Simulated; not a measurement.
Results of a calculation; reference values are marked as such.
The darmstadtium ion Ds1.5+, 108.5 electrons, occupied as [Rn] 5f14 7s(up 0.5, down 0.5) 6d(up 4.25, down 3.25) (fractional occupations, a model configuration).

Code: a radial shooting solver on a logarithmic mesh with Libxc functionals. Model: scalar-relativistic Kohn-Sham, SCAN, spin-polarised, spherical densities, finite nucleus; meta-GGA in the generalised Kohn-Sham scheme; Fermi nuclear charge, rms radius 6.05 fm (estimated from 0.836 A^(1/3) + 0.57 fm).

Energy parts (hartree):
| part | energy |
|---|---|
| total | -44680.2878 |
| kinetic | 58219.9524 |
| electron-nucleus | -118201.2472 |
| Hartree | 15960.7275 |
| exchange-correlation | -659.7206 |

Orbitals (lengths in bohr, moments of r in powers of bohr; r(max) is where P^2 peaks):
orbital  occ.  eigenvalue (hartree)       <r^4>      <r^2>    r(max)
1s up       1             -6729.183   6.992e-08  0.0001500  0.005533
1s down     1             -6729.183   6.992e-08  0.0001500  0.005533
2s up       1             -1359.576   8.608e-06   0.002184   0.03553
2s down     1             -1359.575   8.608e-06   0.002184   0.03553
2p up       3             -1034.809  0.00001010   0.002232   0.03263
2p down     3             -1034.808  0.00001010   0.002232   0.03263
3s up       1             -363.4266   0.0003054    0.01417    0.1025
3s down     1             -363.4262   0.0003054    0.01417    0.1025
3p up       3             -276.3459   0.0004420    0.01679    0.1104
3p down     3             -276.3454   0.0004420    0.01679    0.1104
3d up       5             -221.2127   0.0003559    0.01432   0.09155
3d down     5             -221.2118   0.0003559    0.01432   0.09155
4s up       1             -103.2743    0.005725    0.06342    0.2274
4s down     1             -103.2728    0.005725    0.06342    0.2274
4p up       3             -75.03501    0.009102    0.07937    0.2528
4p down     3             -75.03400    0.009101    0.07937    0.2528
4d up       5             -53.95122     0.01112    0.08575    0.2556
4d down     5             -53.94996     0.01112    0.08575    0.2556
4f up       7             -34.12229     0.01029    0.07810    0.2162
4f down     7             -34.12095     0.01029    0.07810    0.2162
5s up       1             -26.54439     0.08488     0.2477    0.4549
5s down     1             -26.54038     0.08489     0.2477    0.4549
5p up       3             -17.25183      0.1516     0.3285    0.5190
5p down     3             -17.24896      0.1515     0.3285    0.5190
5d up       5              -9.63254      0.2645     0.4246    0.5708
5d down     5              -9.62989      0.2641     0.4244    0.5709
6s up       1              -4.90617       1.603      1.067    0.9141
6s down     1              -4.89053       1.600      1.065    0.9138
5f up       7              -2.65645      0.7457     0.6589    0.6380
5f down     7              -2.65094      0.7410     0.6570    0.6379
6p up       3              -2.52949       4.195      1.692     1.110
6p down     3              -2.50981       4.229      1.697     1.109
7s up     0.5              -0.79266       59.58      6.390     2.135
7s down   0.5              -0.78203       59.55      6.369     2.112
6d up    4.25              -0.76689       22.50      3.674     1.466
6d down  3.25              -0.74950       22.81      3.691     1.468

The highest occupied level is 6d down at -20.395 eV. Spin moment in Bohr magnetons: 1. The density falls to 0.001 e/bohr^3 at r = 3.97 bohr. The spin density at the nucleus is -51.21 e/bohr^3 (1s -0.63, 2s -0.89, 3s 0.54, 4s 4.67, 5s 1.89, 6s -42.69, 7s -14.09). The electron density at the nucleus is 3.361e+07 e/bohr^3 (large components only).

Time and hardware: the run behind this took 0.25 s of wall time on one thread (processor not recorded).
